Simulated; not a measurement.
`B[SiH2]C=N` and `N=C[SiH2]N` differ in one atom or group.

PBE0-D4/def2-TZVP geometries, multiplicity 1. Each molecule was computed in one conformer, which needn't be the lowest.

```tsv
property	`B[SiH2]C=N`
LUMO energy (PBE0/def2-TZVPP) / eV	-2.68
HOMO–LUMO gap (PBE/def2-TZVPP) / eV	2.25
size of the dipole moment (B3LYP/def2-TZVPP) / D	1.92
ideal-gas entropy at 298 K and 1 bar (rigid rotor, harmonic PBE0-D4/def2-TZVP) / J/(mol·K)	329
size of the dipole moment (PBE/def2-TZVPP) / D	1.58
HOMO energy (ωB97M-V/def2-TZVPP) / eV	-9.49
```

**Question.** Give the same properties after the change, and the shifts. (Estimate.)

**Answer.** Computed: 
```json
{"property": "LUMO energy (PBE0/def2-TZVPP) / eV", "`N=C[SiH2]N`": "-0.74", "shift": "1.94"}
{"property": "HOMO–LUMO gap (PBE/def2-TZVPP) / eV", "`N=C[SiH2]N`": "3.83", "shift": "1.58"}
{"property": "size of the dipole moment (B3LYP/def2-TZVPP) / D", "`N=C[SiH2]N`": "1.07", "shift": "-0.85"}
{"property": "ideal-gas entropy at 298 K and 1 bar (rigid rotor, harmonic PBE0-D4/def2-TZVP) / J/(mol·K)", "`N=C[SiH2]N`": "327", "shift": "-2"}
{"property": "size of the dipole moment (PBE/def2-TZVPP) / D", "`N=C[SiH2]N`": "0.98", "shift": "-0.60"}
{"property": "HOMO energy (ωB97M-V/def2-TZVPP) / eV", "`N=C[SiH2]N`": "-9.41", "shift": "0.08"}
```

With PBE0 the HOMO rises by 0.12 eV and the LUMO rises by 1.94 eV, so the gap widens by about 1.82 eV. PBE moves the HOMO by 0.22 eV and ωB97M-V by 0.08 eV. Dipoles are sizes alone; their direction can turn.

B3LYP here is the variant with VWN-RPA as its local correlation; programs differ in this.

Positive LUMOs are unbound, so they and the gaps depend on the basis.

Wall-clock times of runs on species here (10 atoms): PBE0-D4/def2-TZVPP single point (2 runs), 2.6 to 3.4 s each; B97M-V/def2-TZVPP single point (2 runs), 10 to 11 s each; wB97M-V/def2-TZVPP single point (2 runs), 11 to 14 s each; PBE0-D4/def2-TZVP relaxation (2 runs), 23 to 77 s each; PBE0-D4/def2-TZVP vibrational analysis (2 runs), 2 to 2.3 min each. They ran on 2 threads of Arm Neoverse V2. The hosts were shared, so the times are rough. The program was a development build.
